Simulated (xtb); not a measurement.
The xtb input:
```
$ xtb mol.xyz --gfn 1 --chrg -1 --gbsa water --json

# file mol.xyz
4

C      0.09443537     0.09844229     0.10070566
H     -0.62720871    -0.62142525     0.62463322
H      0.66399153    -0.60849894    -0.59880803
H     -0.60339501     0.63927042    -0.63005917
```

Question: What does this run give for the total energy, HOMO-LUMO gap?

Answer: 
```json
{
  "total_energy": "-3.9345 Eh",
  "HOMO-LUMO gap": "6.83 eV"
}
```
